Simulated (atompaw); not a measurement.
## Plane-wave convergence, PAW (atompaw) potential for carbon (C)

| Item | Value |
| --- | --- |
| Element | carbon (C) |
| Generator | atompaw 4.2.0.5 |
| Type | PAW |
| Functional | PBE |
| Relativity | scalar-relativistic |
| Frozen core | [He] |
| Valence charge | 4 |
| Reference configuration | 2s2 2p2 |
| Partial waves | 2s (bound); 2s channel at -0.45 Ry; 2p (bound); 2p channel at 1.7 Ry |
| Local potential | bessel scheme, radius 2.40 bohr |
| Core correction | smooth core density matched at 1.95 bohr |
| Augmentation charge | sinc compensation charge, radius 2.95 bohr; PAW radius 3.00 bohr; waves and projectors: bloechl |

The pseudo-atom Hamiltonian at the reference potential is diagonalised in spherical Bessel functions j_l(qr) that vanish at 20 bohr, with q² up to the cutoff. All-electron valence levels (Ry): 2s -1.0107, 2p -0.3885.

**Question.** How do the lowest levels (Ry) of each channel move with the cutoff, and are there ghosts?

**Answer.**

| cutoff (Ry) | s #1 | s #2 | p #1 | d #1 | d #2 | f #1 | Σ f·Δε (mRy) |
| --- | --- | --- | --- | --- | --- | --- | --- |
| 8 | -1.0098 | -0.0143 | -0.3795 | 0.0726 | 0.1714 | 0.1168 | 19.7 |
| 10 | -1.0105 | -0.0144 | -0.3854 | 0.0726 | 0.1714 | 0.1168 | 6.5 |
| 12 | -1.0106 | -0.0144 | -0.3876 | 0.0726 | 0.1714 | 0.1168 | 1.9 |
| 15 | -1.0107 | -0.0144 | -0.3883 | 0.0726 | 0.1714 | 0.1168 | 0.3 |
| 18 | -1.0107 | -0.0144 | -0.3884 | 0.0726 | 0.1714 | 0.1168 | 0.1 |
| 21 | -1.0107 | -0.0144 | -0.3885 | 0.0726 | 0.1714 | 0.1168 | 0.0 |
| 400 | -1.0107 | -0.0144 | -0.3885 | 0.0726 | 0.1714 | 0.1168 | 0.0 |

Result: no extra level below or beside the all-electron valence levels (s, p, d, f tested); 10 mRy is reached at 10 Ry and 1 mRy at 15 Ry.

The atompaw run behind this took 1.1 s of wall time on one thread (processor not recorded).
